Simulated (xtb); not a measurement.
H$_{4}$Al$_{2}$Br$_{2}$O$_{4}$, singlet, geometry from GFN2-xTB (such geometries of metal compounds can be far from the true shape); GFN2-xTB in xtb.

The xtb input:
```
$ xtb mol.xyz --gfn 2 --hess --json

# file mol.xyz
12

Al     1.54394372    -0.03427294    -0.01592846
Al    -1.54387121     0.03434458     0.02174116
Br     0.04095161     1.85805360    -0.02771576
O      2.20325404    -0.02996790     1.48059210
H      2.62678664    -0.02870655     2.32255246
O      2.18066230    -0.06729671    -1.52177777
H      2.58767672    -0.08698611    -2.37161633
Br    -0.04105901    -1.85815971     0.01910545
O     -2.16565348     0.06711810     1.53389034
H     -2.56805634     0.08673342     2.38592666
O     -2.21795618     0.03044952    -1.46811707
H     -2.64604411     0.02931780    -2.30776785
```

Q: Write the output that xtb gives for this input, abridged.

A: 
```
   ID    Z sym.   atoms
    1   13 Al     1, 2
    2   35 Br     3, 8
    3    8 O      4, 6, 9, 11
    4    1 H      5, 7, 10, 12

           -------------------------------------------------
          |                Calculation Setup                |
           -------------------------------------------------

molecular fragmentation (1/2 indicates fragments):
111111111122
# atoms in fragment 1/2:    10     2
 fragment masses (1/2) :      264.79       17.01
CMA distance (Bohr)    :   5.447
constraining FC (au)   :  0.0500

           -------------------------------------------------
          |                 G F N 2 - x T B                 |
           -------------------------------------------------

          ...................................................
          :                      SETUP                      :
          :.................................................:
          :  # basis functions                  60          :
          :  # atomic orbitals                  56          :
          :  # shells                           24          :
          :  # electrons                        48          :
          :  max. iterations                   250          :
          :  Hamiltonian                  GFN2-xTB          :
          :  restarted?                      false          :
          :  GBSA solvation                  false          :
          :  PC potential                    false          :
          :  electronic temp.          300.0000000     K    :
          :  accuracy                    1.0000000          :
          :  -> integral cutoff          0.2500000E+02      :
          :  -> integral neglect         0.1000000E-07      :
          :  -> SCF convergence          0.1000000E-05 Eh   :
          :  -> wf. convergence          0.1000000E-03 e    :
          :  Broyden damping             0.4000000          :
          :  net charge                          0          :
          :  unpaired electrons                  0          :
          ...................................................

 iter      E             dE          RMSdq      gap      omega  full diag
   1    -29.0825358 -0.290825E+02  0.181E+01    8.21       0.0  T
   2    -29.1977044 -0.115169E+00  0.702E+00    7.40       1.0  T
   3    -29.2252530 -0.275486E-01  0.582E+00    6.80       1.0  T
   4    -29.2260125 -0.759504E-03  0.206E+00    6.56       1.0  T
   5    -29.2285520 -0.253956E-02  0.103E+00    6.91       1.0  T
   6    -29.2232710  0.528104E-02  0.129E+00    6.53       1.0  T
   7    -29.2292652 -0.599419E-02  0.638E-01    6.65       1.0  T
   8    -29.2311280 -0.186280E-02  0.360E-01    6.83       1.0  T
   9    -29.2315657 -0.437678E-03  0.730E-02    6.75       1.0  T
  10    -29.2316005 -0.348220E-04  0.327E-02    6.76       1.0  T
  11    -29.2316077 -0.718865E-05  0.380E-03    6.77       7.6  T
  12    -29.2316077 -0.808925E-08  0.236E-03    6.77      12.2  T
  13    -29.2316077 -0.391481E-08  0.416E-04    6.77      69.4  T
  14    -29.2316077  0.358824E-10  0.430E-04    6.77      67.2  T

   *** convergence criteria satisfied after 14 iterations ***

         :::::::::::::::::::::::::::::::::::::::::::::::::::::
         ::                     SUMMARY                     ::
         :::::::::::::::::::::::::::::::::::::::::::::::::::::
         :: total energy             -29.061758430774 Eh    ::
         :: gradient norm              0.000073266774 Eh/a0 ::
         :: HOMO-LUMO gap              6.766010197596 eV    ::
         ::.................................................::
         :: SCC energy               -29.231569384353 Eh    ::
         :: -> isotropic ES            0.195748934283 Eh    ::
         :: -> anisotropic ES         -0.006962379948 Eh    ::
         :: -> anisotropic XC         -0.032442080349 Eh    ::
         :: -> dispersion             -0.011176447995 Eh    ::
         :: repulsion energy           0.169810953579 Eh    ::
         :: add. restraining           0.000000000000 Eh    ::
         :: total charge              -0.000000000000 e     ::
         :::::::::::::::::::::::::::::::::::::::::::::::::::::

           -------------------------------------------------
          |                Numerical Hessian                |
           -------------------------------------------------
step length          :   0.00500
SCC accuracy         :   0.30000
Hessian scale factor :   1.00000
frozen atoms in %    :   0.00000    0
RMS gradient         :   0.00007
estimated CPU  time      0.02 min

writing file <hessian>.

 projected vibrational frequencies (cm⁻¹)
eigval :       -0.00    -0.00     0.00     0.00     0.00     0.00
eigval :      -23.36    74.09   121.38   138.56   139.09   169.63
eigval :      174.58   177.77   178.39   182.67   218.44   270.23
eigval :      295.68   343.42   348.24   361.33   384.34   387.34
eigval :      391.47   398.57   407.08   415.09   772.46   784.15
eigval :      998.98  1007.41  3832.66  3833.60  3834.51  3835.57
           -------------------------------------------------
          |                Property Printout                |
           -------------------------------------------------

    * Orbital Energies and Occupations

         #    Occupation            Energy/Eh            Energy/eV
      -------------------------------------------------------------
         1        2.0000           -0.8457062             -23.0128
       ...           ...                  ...                  ...
        12        2.0000           -0.4817220             -13.1083
        13        2.0000           -0.4794075             -13.0453
        14        2.0000           -0.4791208             -13.0375
        15        2.0000           -0.4776918             -12.9987
        16        2.0000           -0.4738100             -12.8930
        17        2.0000           -0.4728235             -12.8662
        18        2.0000           -0.4691774             -12.7670
[...]
eigval :      174.58   177.77   178.39   182.67   218.44   270.23
eigval :      295.68   343.42   348.24   361.33   384.34   387.34
eigval :      391.47   398.57   407.08   415.09   772.46   784.15
eigval :      998.98  1007.41  3832.66  3833.60  3834.51  3835.57
 reduced masses (amu)
   1: 53.75   2: 56.79   3: 50.45   4: 42.41   5: 35.83   6: 56.57   7: 31.43   8: 44.88
   9: 14.97  10: 29.96  11: 18.71  12: 29.88  13: 29.68  14: 36.42  15: 34.08  16: 38.27
  17: 31.31  18: 35.09  19: 35.58  20:  2.17  21: 19.75  22:  2.52  23:  2.05  24:  4.43
  25:  2.31  26:  2.70  27: 15.93  28:  2.85  29: 17.16  30: 17.36  31: 21.12  32: 21.21
  33:  1.94  34:  1.93  35:  1.94  36:  1.95
 IR intensities (km·mol⁻¹)
   1:  0.00   2:  0.00   3:  0.00   4:  0.00   5:  0.00   6:  0.00   7:  5.88   8:  0.00
   9:  0.00  10:  0.00  11:  0.00  12: 29.73  13: 19.28  14:  0.00  15: 19.59  16:  0.00
  17:  0.00  18: 49.16  19:  0.00  20:  0.00  21:  0.04  22: 35.49  23:  0.02  24:  0.00
  25:  0.01  26:359.00  27:543.87  28:  0.00  29:148.59  30:  0.00  31:  0.01  32:273.37
  33:  0.00  34:170.01  35: 32.85  36:  0.03
 Raman intensities (Ä⁴*amu⁻¹)
   1:  0.00   2:  0.00   3:  0.00   4:  0.00   5:  0.00   6:  0.00   7:  0.00   8:  0.00
   9:  0.00  10:  0.00  11:  0.00  12:  0.00  13:  0.00  14:  0.00  15:  0.00  16:  0.00
  17:  0.00  18:  0.00  19:  0.00  20:  0.00  21:  0.00  22:  0.00  23:  0.00  24:  0.00
  25:  0.00  26:  0.00  27:  0.00  28:  0.00  29:  0.00  30:  0.00  31:  0.00  32:  0.00
  33:  0.00  34:  0.00  35:  0.00  36:  0.00
 output can be read by thermo (or use thermo option).
 writing <g98.out> molden fake output.
 recommended (thermochemical) frequency scaling factor: 1.0
           -------------------------------------------------
          |             Thermodynamic Functions             |
           -------------------------------------------------

d2h symmetry found (for desy threshold:  0.10E+00) used in thermo

          ...................................................
          :                      SETUP                      :
          :.................................................:
          :  # frequencies                          29      :
          :  # imaginary freq.                       1      :
          :  linear?                             false      :
          :  only rotor calc.                    false      :
          :  symmetry                              d2h      :
          :  rotational number                       4      :
          :  scaling factor                  1.0000000      :
          :  rotor cutoff                   50.0000000 cm⁻¹ :
          :  imag. cutoff                  -20.0000000 cm⁻¹ :
          :.................................................:

    mode    ω/cm⁻¹     T·S(HO)/kcal·mol⁻¹    T·S(FR)/kcal·mol⁻¹   T·S(vib)
   ------------------------------------------------------------------------
       1     74.09    -1.20505 ( 82.82%)    -0.93999 ( 17.18%)    -1.15951
       2    121.38    -0.91780 ( 97.20%)    -0.79376 (  2.80%)    -0.91433
       3    138.56    -0.84188 ( 98.33%)    -0.75455 (  1.67%)    -0.84042
       4    139.09    -0.83971 ( 98.36%)    -0.75343 (  1.64%)    -0.83830
       5    169.63    -0.72735 ( 99.25%)    -0.69462 (  0.75%)    -0.72710
       6    174.58    -0.71126 ( 99.33%)    -0.68610 (  0.67%)    -0.71109
       7    177.77    -0.70116 ( 99.38%)    -0.68074 (  0.62%)    -0.70103
       8    178.39    -0.69923 ( 99.39%)    -0.67972 (  0.61%)    -0.69911
       9    182.67    -0.68603 ( 99.44%)    -0.67269 (  0.56%)    -0.68595
      10    218.44    -0.58796 ( 99.73%)    -0.61972 (  0.27%)    -0.58804
      11    270.23    -0.47546 ( 99.88%)    -0.55669 (  0.12%)    -0.47556
      12    295.68    -0.42971 ( 99.92%)    -0.53003 (  0.08%)    -0.42979
   ------------------------------------------------------------------------

   temp. (K)  partition function   enthalpy   heat capacity  entropy
                                   cal/mol     cal/K/mol   cal/K/mol   J/K/mol
 298.15  VIB  0.718E+04             6532.860     37.745     39.382
         ROT  0.410E+06              888.752      2.981     28.662
         INT  0.294E+10             7421.612     40.726     68.044
         TR   0.458E+28             1481.254      4.968     42.787
         TOT                        8902.8663    45.6939   110.8307   463.7155

       T/K    H(0)-H(T)+PV         H(T)/Eh          T*S/Eh         G(T)/Eh
   ------------------------------------------------------------------------
    298.15    0.141876E-01    0.699497E-01    0.526592E-01    0.172905E-01
   ------------------------------------------------------------------------

         :::::::::::::::::::::::::::::::::::::::::::::::::::::
         ::                  THERMODYNAMIC                  ::
         :::::::::::::::::::::::::::::::::::::::::::::::::::::
         :: total free energy         -29.044467937645 Eh   ::
         ::.................................................::
         :: total energy              -29.061758431967 Eh   ::
         :: zero point energy           0.055762094347 Eh   ::
         :: G(RRHO) w/o ZPVE           -0.038471600026 Eh   ::
         :: G(RRHO) contrib.            0.017290494321 Eh   ::
         :::::::::::::::::::::::::::::::::::::::::::::::::::::
imag cut-off (cm-1) :    5.00
 found            1  significant imaginary frequency
 writing imag mode distorted coords to xtbhess.xyz
 for further optimization.

           -------------------------------------------------
          | TOTAL ENERGY              -29.061758431967 Eh   |
          | TOTAL ENTHALPY            -28.991808717070 Eh   |
          | TOTAL FREE ENERGY         -29.044467937645 Eh   |
          | GRADIENT NORM               0.000074519350 Eh/α |
          | HOMO-LUMO GAP               6.766105792685 eV   |
           -------------------------------------------------

normal termination of xtb
```
